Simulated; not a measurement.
A set of 12 reactions (group exchange), with CCSD(T)/CBS values in kJ/mol:

```csv
reaction,ΔE
`CB[SiH](F)F` + CH₃OH → `CBCO` + `F[SiH2]F`,-30.2
`[SeH][SiH2][SeH]` + `CNCO` → `CNC[SeH]` + `O[SiH2][SeH]`,-47.3
`N[SiH2]C(F)[TeH]` + `C=O` → `O=C[TeH]` + `N[SiH2]CF`,-16.5
`[OH][SnH2][SeH]` + `C=C(O)CO` → `C=C([SeH])CO` + `[OH][SnH2][OH]`,45.5
`[NH2][Al]([F])[Br]` + `CNC(C)O` → `C[NH][Al]([F])[Br]` + `CC(N)O`,10.2
`O=C[SiH2][SiH2][SiH3]` + `BSCO` → `BS[SiH2][SiH2][SiH3]` + `O=CCO`,-111.0
`[SiH3]B1NC1[SeH]` + `C[O][GeH]([F])[F]` → `C[O][Ge]([F])([F])[SeH]` + `[SiH3]B1CN1`,-86.0
`F[SiH](Cl)C#[C][GeH3]` + `C[CH2][AlH2]` → `C[CH]([AlH2])[GeH3]` + `C#C[SiH](F)Cl`,21.4
`OC(=S)[SeH]` + `CCC(=O)S` → `O=C(S)C[SeH]` + `CC(O)=S`,2.8
`[SiH3][Ga]1[CH2][CH2]1` + `C=NC=O` → `O=C/N=C\[SiH3]` + `[CH2]1[CH2][GaH]1`,86.7
`[BH2][SnH]([OH])[F]` + `CC[SiH2]C` → `B[SiH](C)CC` + `[OH][SnH2][F]`,23.8
`C[CH](Cl)[ZnH]` + `BC[SiH3]` → `B[CH]([SiH3])[ZnH]` + `CCCl`,-61.0
```

Gas-phase electronic energies from the program, PBE0-D4/def2-TZVP geometries. CCSD(T)/CBS is the MP2 limit (def2-TZVPP, def2-QZVPP) plus CCSD(T) − MP2 in def2-TZVPP, frozen cores. This one scheme is used for every species. DFT in def2-TZVPP. B3LYP here is the variant with VWN-RPA as its local correlation; programs differ in this. def2 core potentials past Kr. For Br, Ga, Ge, Se, Sn, Te outer-core shells are correlated without core-valence functions, which leaves a few kJ/mol of doubt a bond. Scalar relativity is left out up to krypton. One conformer a species, not always the lowest.

Give the mean, mean absolute and largest difference (level minus CCSD(T)/CBS, kJ/mol) for: PBE-D4, r2SCAN-D4, ωB97X-V, PBE, r2SCAN, PBE0, B3LYP, MP2/def2-TZVPP, CCSD/def2-TZVPP, CCSD(T)/def2-TZVPP, SCS-MP2/def2-QZVPP, HF/CBS(def2), MP2/CBS(def2), CCSD/CBS(def2). (Best estimate.)

Computed: 
| level | mean | mean absolute | largest |
| --- | --- | --- | --- |
| PBE-D4 | 4.0 | 8.9 | 23.1 |
| r2SCAN-D4 | 0.7 | 6.2 | -20.8 |
| ωB97X-V | -0.8 | 5.1 | -23.3 |
| PBE | 4.2 | 10.3 | -24.7 |
| r2SCAN | 0.8 | 6.4 | -22.4 |
| PBE0 | 2.3 | 7.1 | 20.0 |
| B3LYP | 3.4 | 8.6 | -22.7 |
| MP2/def2-TZVPP | -2.9 | 5.3 | -17.6 |
| CCSD/def2-TZVPP | -1.2 | 2.3 | -12.3 |
| CCSD(T)/def2-TZVPP | -0.8 | 2.1 | -6.4 |
| SCS-MP2/def2-QZVPP | -1.9 | 4.2 | -14.5 |
| HF/CBS(def2) | -0.7 | 7.2 | 19.4 |
| MP2/CBS(def2) | -2.1 | 4.0 | -11.2 |
| CCSD/CBS(def2) | -0.4 | 1.5 | -6.0 |

The largest T1 diagnostic in the set is 0.017, for `O=C/N=C\[SiH3]` (customary mark 0.02).

CCSD(T)/CBS is a level of theory with its own doubt, and the functionals carry their triple-zeta basis error, so these figures describe this set and don't rank the functionals.

Wall-clock times of runs on species here (4 to 16 atoms): PBE-D4/def2-TZVPP single point (48 runs), 0.4 to 6.5 s each on 2 to 4 threads, plus one NVIDIA H100 GPU for one of the runs; wB97X-V/def2-TZVPP single point (48 runs), 0.95 to 20 s each on 2 to 4 threads, plus one NVIDIA H100 GPU for one of the runs; MP2/def2-QZVPP single point (43 runs), 5.5 to 56 s each on 2 to 4 threads, plus one NVIDIA H100 GPU for 3 of the runs; PBE0-D4/def2-TZVP vibrational analysis (34 runs), 4 s to 5.1 min each on 2 to 4 threads, plus one NVIDIA H100 GPU for one of the runs. They ran on various AMD EPYC, Arm Neoverse and Intel Xeon processors (where recorded). Some hosts and some GPUs were shared with other jobs. The program was a development build.
